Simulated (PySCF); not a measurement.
¹⁷O chemical shifts

- shielding tensors at PBE0/pcSseg-1 (GIAO)
- coordinates at the GFN2-xTB level
- program: PySCF 2.14
- relativity neglected, one computed conformer, averaged over atoms made equivalent by symmetry, fast rotation or ring inversion, in vacuum

Shieldings were converted by a linear fit to measured shifts: ¹⁷O: δ = 266.70 − 0.911σ (rms 10.7 ppm, 155 shifts, 12.2 ppm with the 3 outliers that the fit left out vs liquid water, solution or neat liquid). Occasional misses reach two or three times the rms, and more in compound classes unlike the fitted ones.

**Question.** Give the ¹⁷O shifts of `C#C[Si]([SiH3])([SiH3])O[SiH3]`, `C#C[SiH2][SiH2]O[SiH2][SiH3]`, `C[Si@H]1[SiH2][Si@@H](C=O)[SiH2]1`, `COCc1cccc(=O)o1`.

**Answer.** 
| compound | environment | δ (ppm) |
| --- | --- | --- |
| C#C[Si]([SiH3])([SiH3])O[SiH3] | oxygen bonded to 2 Si | -28.8 |
| C#C[SiH2][SiH2]O[SiH2][SiH3] | oxygen bonded to 2 Si | -52.5 |
| C[Si@H]1[SiH2][Si@@H](C=O)[SiH2]1 | carbonyl oxygen | 808.5 |
| [CH3:1][O:2][CH2:3][c:4]1[cH:5][cH:6][cH:7][c:8](=[O:9])[o:10]1 | O9: carbonyl oxygen | 345.0 |
| [CH3:1][O:2][CH2:3][c:4]1[cH:5][cH:6][cH:7][c:8](=[O:9])[o:10]1 | O10: ring oxygen | 237.8 |
| [CH3:1][O:2][CH2:3][c:4]1[cH:5][cH:6][cH:7][c:8](=[O:9])[o:10]1 | O2: ether oxygen | -28.7 |

**Question.** Match the shifts 822.0, 585.0, 547.6, 349.3, -27.0 ppm to `C[Si@H]1[SiH2][Si@H](C=O)[SiH2]1`, `O=CC[SiH]1[SiH2][SiH2][SiH2]1`, `CC(=S)C1=C[SiH2]C=CC1=O`, `C#C[Si@@H]([SiH3])O[SiH2][SiH3]`, `N#CC[Si@H](NC=O)[SiH2]N`.

**Answer.** 822.0: C[Si@H]1[SiH2][Si@H](C=O)[SiH2]1 (carbonyl oxygen); 585.0: CC(=S)C1=C[SiH2]C=CC1=O (ketone oxygen); 547.6: O=CC[SiH]1[SiH2][SiH2][SiH2]1 (aldehyde oxygen); 349.3: N#CC[Si@H](NC=O)[SiH2]N (amide-type carbonyl oxygen); -27.0: C#C[Si@@H]([SiH3])O[SiH2][SiH3] (oxygen bonded to 2 Si).

In solution the two oxygens of a carboxylic acid give one averaged line by proton exchange, and hydrogen bonding shields acid and N–H amide carbonyl oxygens by tens of ppm; neither is in these numbers.

Timing: 9 timed runs behind this (PBE0/pcSseg-1 NMR shielding; inputs of 17 to 18 atoms) needed 36 to 93 s of wall time each (median 64 s), on one thread of various Arm Neoverse and Intel Xeon processors. The hosts were shared with other jobs, which can slow a run.
